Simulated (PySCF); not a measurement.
Problem. Give a PBE0-D3(BJ)/def2-SVP geometry of `C#C[SiH2]C[TeH]`.

Solution. 
```
atom  x, y, z in Å
C1     1.548    1.936    0.141
C2     1.113    0.814    0.327
Si3    0.451   -0.880    0.594
C4    -1.022   -1.172   -0.533
Te5   -2.651    0.210   -0.182
H6     1.929    2.928   -0.023
H7     0.046   -1.028    2.021
H8     1.541   -1.856    0.282
H9    -0.741   -1.132   -1.595
H10   -1.446   -2.169   -0.330
H11   -1.646    1.537   -0.207
```

Orientation and origin are arbitrary. Atoms count from 1 in this order. Si3 (SiH2 silicon) is tetrahedral (angles from 108.0° to 110.2°). The C–Si distances run from 1.838 Å (C2–Si3, drawn single) to 1.878 Å (Si3–C4, drawn single), a spread of 0.040 Å. Of the pairs four or more bonds apart, C2···H11 is among the closest relative to their van der Waals radii: 2.90 Å, 100 % of the sum of Bondi's values.

Bonds between heavy atoms (Å): C1≡C2 1.217, C2–Si3 1.838, Si3–C4 1.878, C4–Te5 2.166.

Theory: PBE0-D3(BJ)/def2-SVP geometry optimisation, gas phase, def2 core potentials past Kr (PySCF).

Point group: C1 (no symmetry element, even within 0.4 Å). Stationary, but not proved a minimum. One conformer, not necessarily the lowest (C2–Si3–C4–Te5 -60°, Si3–C4–Te5–H 48°).

The PBE0-D3(BJ)/def2-SVP geometry optimisation behind this (11 atoms in its input) took 40 s (wall time) on one thread of Arm Neoverse V2, with a peak memory of 0.49 GiB. The host was shared, so the time is rough.
